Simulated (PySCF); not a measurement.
A series of derivatives of CN[SiH]([SiH3])[SiH3]

Parent skeleton `[CH3:1][NH:2][SiH:3]([SiH3:4])[SiH3:5]`; one hydrogen on atom 4 is replaced by X. Hydrogens on one atom are averaged.

[PySCF: NMR shieldings at PBE0/pcSseg-1/GIAO; geometry: GFN2-xTB; non-relativistic Hamiltonian; rapidly exchanging positions averaged; a single conformation; no solvent model]

Referencing at the same level of theory: $^{13}$C and $^{29}$Si and $^{1}$H against TMS; $^{15}$N against NH3.

Parent (X = H): C1 36.7, N2 7.3, Si3 -47.7, Si4 -117.5, Si5 -117.5, H(C1) 2.76, H(Si3) 5.45, H(Si4) 3.49, H(Si5) 3.49 ppm. Effects are Δδ = δ(X) − δ(H), positive for deshielding.

**Question.** Give Δδ (ppm) for X = OH, CF3, CN.

**Answer.** 
```tsv
X	SMILES	C1	N2	Si3	Si4	Si5	H(C1)	H(Si3)	H(Si4)	H(Si5)
OH	CN[Si@@H]([SiH3])[SiH2]O	-0.9	-7.3	-2.0	+95.2	-7.0	-0.07	-0.20	+2.10	+0.01
CF3	CN[Si@@H]([SiH3])[SiH2]C(F)(F)F	+0.0	+1.1	+3.5	+45.8	+3.3	-0.02	+0.23	+0.70	+0.26
CN	CN[Si@H]([SiH3])[SiH2]C#N	-2.7	-1.3	-4.3	+2.7	+2.3	+0.13	+0.07	+0.58	+0.18
```

**Question.** Which position responds most, and to which substituents?

**Answer.** Si4: from +2.7 ppm with CN to +95.2 ppm with OH.

Experimental scales use liquid or dissolved standards, which lie at an offset from isolated NH3 (liquid NH3: subtract about 20 ppm).

Cost: 4 timed runs behind this (PBE0/pcSseg-1 NMR shielding; inputs of 16 to 19 atoms) took 32 to 46 s of wall time each, on one thread of various Arm Neoverse processors. The hosts were shared with other jobs.
